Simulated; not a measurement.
All-electron atom: the lutetium ion Lu2+ in [Xe] 4f14 6s1 (the NIST ground configuration).

Method: Dirac Kohn-Sham, B86b exchange with PBE correlation, spin-unpolarised, spherical densities, finite nucleus; Fermi nuclear charge, rms radius 5.37 fm; computed with a radial shooting solver on a logarithmic mesh with Libxc functionals.

Energy parts (eV):
part                      energy
total                 -396732.20
kinetic                442098.02
electron-nucleus      -985271.24
Hartree                154681.28
exchange-correlation    -8240.26

Orbitals (lengths in bohr, moments of r in powers of bohr; r(max) is where P^2 peaks):
orbital  occ.  eigenvalue (eV)      <r>   r(max)  small-component weight
1s1/2       2        -63166.43  0.01932  0.01213                7.11e-02
2s1/2       2        -10760.48  0.08124  0.06949                1.60e-02
2p1/2       2        -10272.77  0.06740  0.05192                1.61e-02
2p3/2       4        -9155.097  0.07501  0.05845                1.46e-02
3s1/2       2        -2451.793   0.2121   0.1960                5.22e-03
3p1/2       2        -2235.683   0.2020   0.1838                5.16e-03
3p3/2       4        -1997.282   0.2162   0.1973                4.75e-03
3d3/2       4        -1629.936   0.1898   0.1552                4.63e-03
3d5/2       6        -1577.889   0.1942   0.1589                4.52e-03
4s1/2       2        -501.9022   0.4779   0.4466                1.69e-03
4p1/2       2        -413.8373   0.4850   0.4475                1.61e-03
4p3/2       4        -359.6278   0.5177   0.4761                1.45e-03
4d3/2       4        -214.7410   0.5410   0.4758                1.26e-03
4d5/2       6        -204.8467   0.5525   0.4851                1.22e-03
4f5/2       6         -27.7131   0.7115   0.4661                7.77e-04
4f7/2       8         -26.1871   0.7264   0.4715                7.57e-04
5s1/2       2         -78.2312    1.169    1.044                3.47e-04
5p1/2       2         -53.7792    1.305    1.133                2.76e-04
5p3/2       4         -46.7775    1.412    1.220                2.37e-04
6s1/2       1         -17.6086    3.056    2.738                5.54e-05

The highest occupied level is 6s1/2 at -17.609 eV. For comparison, the ionisation energy in NIST's Atomic Spectra Database is 20.959 eV (measured). In exact Kohn-Sham theory the highest level is minus the ionisation energy, but local and semilocal functionals leave it too shallow, through self-interaction and a potential that decays too fast; potentials with the right tail come closer. The electron density at the nucleus is 1.112e+06 e/bohr^3. The density falls to 0.001 e/bohr^3 at r = 4.05 bohr.

Beside tabulated values, note that spin-unpolarised runs miss the spin-polarisation part of the exchange energy of open shells.

The calculation behind this took 0.18 s of wall time on one thread (processor not recorded).
